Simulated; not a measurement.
Values are calculated unless marked as measured or tabulated.
The americium ion Am64+, 31 electrons, occupied as [Ar] 3d9 4s2 4p1 4d1 (not the ground configuration). Level of theory: Dirac Kohn-Sham, PBE, spin-unpolarised, spherical densities, finite nucleus; open shells are shared between the two j in proportion to 2j + 1; Fermi nuclear charge, rms radius 5.9048 fm (a radial shooting solver on a logarithmic mesh with Libxc functionals).

Spin-orbit splittings of the eigenvalues, e(l+1/2) - e(l-1/2), with zeta = 2 splitting/(2l+1) and mean radii in bohr:

\begin{tabular}{lrrrrr}
shell & occ. & splitting (eV) & zeta (eV) & <r> j=l-1/2 & <r> j=l+1/2 \\ \hline
2p & 6 & 4517 & 3012 & 0.04322 & 0.05379 \\
3p & 6 & 1103 & 735.6 & 0.1285 & 0.1460 \\
3d & 9 & 224.8 & 89.91 & 0.1252 & 0.1303 \\
4p & 1 & 389.3 & 259.5 & 0.2653 & 0.2900 \\
4d & 1 & 80.90 & 32.36 & 0.2749 & 0.2815 \\
\end{tabular}

Cost: the run behind this needed 0.1 s (wall time) on one thread (processor not recorded).
